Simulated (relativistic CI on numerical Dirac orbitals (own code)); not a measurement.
**Calculated levels, Rg LXXXVII**

Computed by Dirac-Coulomb-Breit CI, KLI orbitals optimised for each configuration, QED by a radiative potential, unscaled Slater integrals (own radial code, finite nucleus).

Configuration list (outside the closed core [Ne]): 3s²3p⁶3d⁷, 3s²3p⁵3d⁸, 3s²3p⁴3d⁹, 3s3p⁶3d⁸, 3p⁶3d⁹, 3s²3p⁶3d⁶4s, 3s3p⁵3d⁹, 3s²3p⁶3d⁶4p, 3s²3p⁶3d⁶4d, 3s²3p⁴3d⁸4s, 3s²3p⁵3d⁷4s, 3s²3p⁶3d⁶4f, 3s²3p⁶3d⁵4s², 3s²3p⁴3d⁸4p, 3s²3p⁵3d⁷4p, 3s²3p⁶3d⁶5s. Levels of other configurations are missing.

```
No.  Configuration  Term    J  E (10³ cm⁻¹)   %  Next component (%)  Landé g                 jj configuration (%)
 41      3s²3p⁵3d⁸   ²D°  3/2       13038.4  55              17 ⁴P°    0.987        3p3/2^3 3d3/2^3 3d5/2^5 (100)
 42      3s²3p⁵3d⁸   ²F°  5/2       13087.9  74              18 ²D°    0.919        3p3/2^3 3d3/2^3 3d5/2^5 (100)
 43      3s²3p⁵3d⁸   ²P°  1/2       13123.0  68              24 ⁴D°    0.640        3p3/2^3 3d3/2^3 3d5/2^5 (100)
 44      3s²3p⁵3d⁸   ⁴D°  3/2       16383.1  29              27 ⁴F°    0.912        3p3/2^3 3d3/2^2 3d5/2^6 (100)
 45      3s²3p⁵3d⁸   ²G°  7/2       16478.4  37              29 ²F°    0.991        3p3/2^3 3d3/2^2 3d5/2^6 (100)
 46      3s²3p⁵3d⁸   ²D°  5/2       16490.0  27              26 ⁴F°    0.973        3p3/2^3 3d3/2^2 3d5/2^6 (100)
 47      3s²3p⁵3d⁸   ⁴D°  1/2       16491.5  65              32 ²P°    0.244        3p3/2^3 3d3/2^2 3d5/2^6 (100)
 48      3s²3p⁵3d⁸   ²P°  3/2       16851.6  46              18 ⁴D°    1.263        3p3/2^3 3d3/2^2 3d5/2^6 (100)
 49      3s²3p⁴3d⁹    ²F  7/2       17570.6  50               40 ⁴D    1.227                3p3/2^2 3d5/2^5 (100)
 50      3s²3p⁴3d⁹    ⁴F  9/2       17588.7  67               33 ²G    1.231                3p3/2^2 3d5/2^5 (100)
 51      3s²3p⁴3d⁹    ²P  1/2       17740.3  69               18 ²S    0.948                3p3/2^2 3d5/2^5 (100)
 52      3s²3p⁴3d⁹    ²D  5/2       17994.1  71               21 ⁴D    1.189                3p3/2^2 3d5/2^5 (100)
 53      3s²3p⁴3d⁹    ²P  3/2       18098.5  47               33 ²D    1.187                3p3/2^2 3d5/2^5 (100)
 54      3s²3p⁴3d⁹    ²D  5/2       18153.7  51               27 ⁴P    1.216                 3p3/2^2 3d5/2^5 (99)
 55      3s²3p⁴3d⁹    ⁴P  3/2       21540.3  29               27 ²D    1.176        3p3/2^2 3d3/2^3 3d5/2^6 (100)
 56      3s²3p⁴3d⁹    ²F  7/2       21629.3  38               31 ²G    1.072        3p3/2^2 3d3/2^3 3d5/2^6 (100)
 57      3s²3p⁴3d⁹    ²F  5/2       21654.4  33               27 ⁴D    1.088         3p3/2^2 3d3/2^3 3d5/2^6 (99)
 58      3s²3p⁴3d⁹    ⁴P  1/2       21655.2  56               20 ²P    1.886        3p3/2^2 3d3/2^3 3d5/2^6 (100)
 59      3s²3p⁴3d⁹    ²D  3/2       21943.6  72               14 ⁴D    0.792        3p3/2^2 3d3/2^3 3d5/2^6 (100)
 60      3s²3p⁵3d⁸   ⁴D°  7/2       30214.3  44              26 ²F°    1.238          3p1/2 3p3/2^4 3d5/2^4 (100)
 61      3s²3p⁵3d⁸   ²G°  9/2       30324.3  44              24 ⁴G°    1.114          3p1/2 3p3/2^4 3d5/2^4 (100)
 62      3s²3p⁵3d⁸   ²P°  3/2       30376.8  31              29 ²D°    1.274          3p1/2 3p3/2^4 3d5/2^4 (100)
 63      3s²3p⁵3d⁸   ²F°  5/2       30437.2  39              32 ²D°    1.056          3p1/2 3p3/2^4 3d5/2^4 (100)
 64      3s²3p⁵3d⁸   ²P°  1/2       30728.3  68              23 ⁴D°    0.617          3p1/2 3p3/2^4 3d5/2^4 (100)
 65    3s²3p⁶3d⁶4s    ⁴F  9/2       33282.6  43               22 ⁶D    1.273                      3d5/2^2 4s (99)
 66    3s²3p⁶3d⁶4s    ²F  7/2       33333.4  32               23 ²G    1.091                     3d5/2^2 4s (100)
 67    3s²3p⁶3d⁶4s    ⁴P  5/2       33423.4  34               27 ²D    1.351                      3d5/2^2 4s (99)
 68    3s²3p⁶3d⁶4s    ²D  3/2       33452.3  34               28 ²P    1.032                     3d5/2^2 4s (100)
 69      3s²3p⁵3d⁸   ⁴G°  7/2       33723.3  49              22 ²G°    0.988  3p1/2 3p3/2^4 3d3/2^3 3d5/2^5 (100)
 70       3s3p⁶3d⁸    ⁴F  9/2       33723.7  83               17 ²G    1.265                      3s 3d5/2^4 (99)
```

Energies count from the lowest computed level; ° marks odd parity. Filled j subshells are mostly left out of the jj labels.

The mean weight of the leading LS term, summed over parents, in these 30 levels is 49 %, and that of the leading jj configuration (from the same eigenvectors) 100 %, so jj coupling describes them better and the LS labels are nominal.

At this charge energies of transitions that change n are usually good to better than 1 %, and those within a shell (Δn = 0) to a few per cent.

LS names give the leading component of a level, which can be under half, so a name can repeat, a term be missing and a line seem to break the LS rules.

Cost: the calculation behind this took 2.2 s on one thread (processor not recorded).
